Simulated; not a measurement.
Reactions of CH3AlClFO, SMILES `C[O][Al]([F])[Cl]`.

Calculated with an electronic-structure code (gas phase, PBE0-D4/def2-TZVP geometries, no zero-point term in ΔE). CCSD(T)/CBS adds triple-zeta CCSD(T) − MP2 to the extrapolated MP2 energy (def2 sets, frozen cores). This one scheme is used for every species. Elements past krypton have def2 core potentials. For Zr outer-core shells are correlated without core-valence functions, which leaves a few kJ/mol of doubt a bond. One conformer a species, not always the lowest.

Order these by ΔE at CCSD(T)/CBS, lowest first. (An estimate is asked.)
A. `C[O][Al]([F])[Cl]` + H₂S → `[F][Al]([SH])[Cl]` + CH₃OH
B. `C[O][Al]([F])[Cl]` + H–F → `[F][Al]([F])[Cl]` + CH₃OH
C. `C[O][Al]([F])[Cl]` + NH₃ → `[NH2][Al]([F])[Cl]` + CH₃OH
D. `C[O][Al]([F])[Cl]` + `C#[C][Zr]([OH])([OH])[F]` → `C#[C][Zr]([OH])([F])[O]C` + `[OH][Al]([F])[Cl]`
E. `C[O][Al]([F])[Cl]` + `COB(Cl)Cl` → `C[O][Al]([F])[O]C` + `ClB(Cl)Cl`
F. `C[O][Al]([F])[Cl]` + H₂S → `C[O][Al]([F])[SH]` + HCl
G. `C[O][Al]([F])[Cl]` + `C=CCO[SiH3]` → `C[O][Al]([F])[O][SiH3]` + `C=CCCl`

B (-42.4 kJ/mol), G (-25.0 kJ/mol), D (-16.0 kJ/mol), A (+19.2 kJ/mol), C (+37.1 kJ/mol), F (+46.3 kJ/mol), E (+98.0 kJ/mol).

Largest T1 diagnostic: 0.017, for `C#[C][Zr]([OH])([OH])[F]`.

Wall times of runs on species here: PBE0-D4/def2-TZVP vibrational analysis (17 runs), 1.2 s to 3.1 min each. They ran on 2 to 4 threads of various AMD EPYC and Arm Neoverse processors (where recorded), plus one NVIDIA H100 GPU for one of the runs. Some shared hosts and GPUs; development build.
